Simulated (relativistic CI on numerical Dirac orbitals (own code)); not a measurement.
## Forbidden transitions in Og74+

Computed by Dirac-Coulomb-Breit CI, orbitals from a KLI potential per configuration, model QED, unscaled Slater integrals (own radial code, finite nucleus).

Configurations in the expansion (outside the closed core [Ar] 3d10): 4s²4p⁶4d⁸, 4s²4p⁶4d⁷4f, 4s²4p⁵4d⁹, 4s²4p⁵4d⁸4f, 4s4p⁶4d⁹, 4s²4p⁶4d⁷5s, 4s4p⁶4d⁸4f, 4s²4p⁶4d⁶4f5s, 4s²4p⁶4d⁷5p, 4s²4p⁶4d⁷5d, 4s²4p⁵4d⁸5s, 4s²4p⁶4d⁶5s5p, 4s²4p⁶4d⁷5f, 4s²4p⁶4d⁷6s, 4s²4p⁶4d⁷6p, 4p⁶4d⁹4f, 4s4p⁶4d⁸5s, 4s4p⁶4d⁸5p, 4p⁶4d⁹5p, 4p⁶4d¹⁰, 4p⁵4d¹⁰4f, 4s²4p⁶4d⁶5s², 4s²4p⁶4d⁵4f5s², 4s²4p⁵4d⁶4f5s², 4s4p⁶4d⁶4f5s², 4p⁶4d⁹5s, 4p⁵4d¹⁰5s, 4p⁵4d⁹4f5s, 4p⁶4d⁸5s², 4p⁶4d⁷4f5s², 4p⁵4d⁹5s², 4p⁵4d⁸4f5s². Double excitations out of closed p, d and f shells are left out; levels of such configurations are missing from the list, as are those of other unlisted configurations, and high levels can miss mixing partners.

```csv
λ vac (Å),Lower,Upper,Type,A (s⁻¹),log gf
58.121,4s²4p⁶4d⁷4f ³H°6 [13],4s²4p⁶4d⁷4f ³K°7 [74],M1,6.46e+06,-4.31
58.935,4s²4p⁶4d⁸ ³P1 [7],4s²4p⁶4d⁸ ³P0 [18],M1,1.46e+08,-4.12
59.777,4s²4p⁶4d⁸ ³F4 [1],4s²4p⁶4d⁸ ¹G4 [6],M1,2.26e+07,-3.96
60.682,4s²4p⁶4d⁷4f ³H°6 [26],4s²4p⁶4d⁷4f ³H°6 [100],M1,1.61e+07,-3.94
61.024,4s²4p⁶4d⁷4f ⁵I°8 [27],4s²4p⁶4d⁷4f ³I°7 [101],M1,1.67e+07,-3.85
61.291,4s²4p⁶4d⁸ ³F3 [4],4s²4p⁶4d⁸ ³F2 [8],M1,9.93e+07,-3.55
61.506,4s²4p⁶4d⁷4f ³I°7 [28],4s²4p⁶4d⁷4f ³I°6 [106],M1,4.49e+07,-3.48
61.852,4s²4p⁶4d⁸ ¹D2 [2],4s²4p⁶4d⁸ ³P1 [7],M1,4.08e+07,-4.15
62.111,4s²4p⁶4d⁷4f ³I°7 [28],4s²4p⁶4d⁷4f ³I°7 [101],M1,2.73e+07,-3.62
62.517,4s²4p⁶4d⁷4f ⁵I°8 [27],4s²4p⁶4d⁷4f ⁵I°8 [95],M1,4.63e+07,-3.34
62.702,4s²4p⁶4d⁷4f ³H°6 [13],4s²4p⁶4d⁷4f ³K°6 [59],M1,2.80e+07,-3.67
62.792,4s²4p⁶4d⁷4f ³I°7 [14],4s²4p⁶4d⁷4f ³K°6 [59],M1,1.42e+07,-3.96
62.904,4s²4p⁶4d⁷4f ³G°5 [31],4s²4p⁶4d⁷4f ³G°4 [108],M1,5.51e+07,-3.53
62.985,4s²4p⁶4d⁸ ¹D2 [2],4s²4p⁶4d⁸ ³P2 [5],M1,5.10e+07,-3.82
63.063,4s²4p⁶4d⁷4f ⁵I°8 [27],4s²4p⁶4d⁷4f ⁵I°7 [92],M1,6.44e+07,-3.24
63.159,4s²4p⁶4d⁸ ³F4 [1],4s²4p⁶4d⁸ ³F3 [4],M1,8.27e+07,-3.46
63.193,4s²4p⁶4d⁷4f ³I°7 [14],4s²4p⁶4d⁷4f ³L°7 [58],M1,4.30e+07,-3.41
63.707,4s²4p⁶4d⁸ ³P2 [5],4s²4p⁶4d⁸ ³F2 [8],M1,3.02e+07,-4.04
63.795,4s²4p⁶4d⁷4f ³H°6 [13],4s²4p⁶4d⁷4f ⁵I°6 [53],M1,1.72e+07,-3.86
63.888,4s²4p⁶4d⁷4f ³I°7 [14],4s²4p⁶4d⁷4f ⁵I°6 [53],M1,6.37e+07,-3.30
64.168,4s²4p⁶4d⁷4f ³G°4 [24],4s²4p⁶4d⁷4f ³H°4 [78],M1,2.91e+07,-3.79
64.224,4s²4p⁶4d⁷4f ³I°7 [28],4s²4p⁶4d⁷4f ⁵I°7 [92],M1,1.83e+07,-3.77
64.818,4s²4p⁶4d⁷4f ³H°6 [26],4s²4p⁶4d⁷4f ⁵G°6 [88],M1,2.48e+07,-3.69
65.055,4s²4p⁶4d⁷4f ³F°4 [32],4s²4p⁶4d⁷4f ⁵D°4 [104],M1,3.41e+07,-3.71
65.539,4s²4p⁶4d⁸ ¹D2 [2],4s²4p⁶4d⁸ ³F3 [4],M1,6.84e+06,-4.51
65.673,4s²4p⁶4d⁷4f ³H°6 [33],4s²4p⁶4d⁷4f ⁵G°5 [110],M1,3.45e+07,-3.61
66.517,4s²4p⁶4d⁷4f ³I°7 [28],4s²4p⁶4d⁷4f ⁵G°6 [88],M1,2.44e+07,-3.68
66.835,4s²4p⁶4d⁷4f ³H°6 [33],4s²4p⁶4d⁷4f ³I°6 [106],M1,2.11e+07,-3.74
67.814,4s²4p⁶4d⁸ ¹S0 [3],4s²4p⁶4d⁸ ³P1 [7],M1,2.44e+07,-4.30
80.855,4s²4p⁶4d⁷4f ³G°5 [41],4s²4p⁶4d⁷4f ⁵G°6 [88],M1,2.08e+07,-3.58
```

Terms are leading LS components. Brackets give the number of a level in order of energy, since labels repeat. The list gives strong lines, with weight on those to low levels, among the lowest 400 of 6941 levels, so that lines to higher ones, which can be the strongest, are missing. Levels whose partners in the same complex of configurations lie outside the list can be far off, and so can their lines. Rates are taken at the computed energies, electric ones in the length gauge.

At this charge energies of transitions that change n are usually good to better than 1 %, and those within a shell (Δn = 0) to a few per cent.

LS names give the leading component of a level, which can be under half, so a name can repeat, a term be missing and a line seem to break the LS rules.

Cost: the run behind this needed 7.2 s on one thread of Arm Neoverse V2. The host was shared, so the time is rough.
